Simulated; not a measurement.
Consider the formal exchange of groups at a C–C bond: `BCCO` + `C1C[SiH2]1` → `BC[SiH]1CC1` + CH₃OH.

Gas-phase electronic energies from the program, PBE0-D4/def2-TZVP geometries. CCSD(T)/CBS is the MP2 limit (def2-TZVPP, def2-QZVPP) plus CCSD(T) − MP2 in def2-TZVPP, frozen cores. This one scheme is used for every species. One conformer a species, not always the lowest.

```csv
species,CCSD(T)/def2-TZVPP energy (Eh)
`BCCO`,-180.15994
`C1C[SiH2]1`,-368.68046
`BC[SiH]1CC1`,-433.30466
CH₃OH,-115.55534
```

(1) Work out ΔE.

Largest T1 diagnostic among the species: 0.012.

Answers

(1) ΔE = (-433.30466) + (-115.55534) − (-180.15994) − (-368.68046) = -0.01960 Eh = -0.53 eV. CCSD(T)/CBS gives -0.55 eV.

Leaving LDA and LC-ωPBE aside and taking each functional with its dispersion term where it has one, the values, not all of them listed here, spread over 0.18 eV, from revPBE-D4 to CAM-B3LYP-D4. The D4 term adds −0.07 eV with B3LYP and −0.04 eV with PBE0; it sums over pairs of atoms, weighted by their polarisabilities, and B3LYP, whose exchange is more repulsive, gets the larger term.

B3LYP here is the variant with VWN-RPA as its local correlation; programs differ in this.

Wall times of runs on species here (6 to 14 atoms): revPBE-D4/def2-TZVPP single point (4 runs), 1.1 to 2.8 s each; PBE0-D4/def2-TZVP vibrational analysis (4 runs), 29 s to 4.2 min each. They ran on 2 to 4 threads of various AMD EPYC and Intel Xeon processors (where recorded). Some hosts were shared, so the times are rough. The program was a development build.
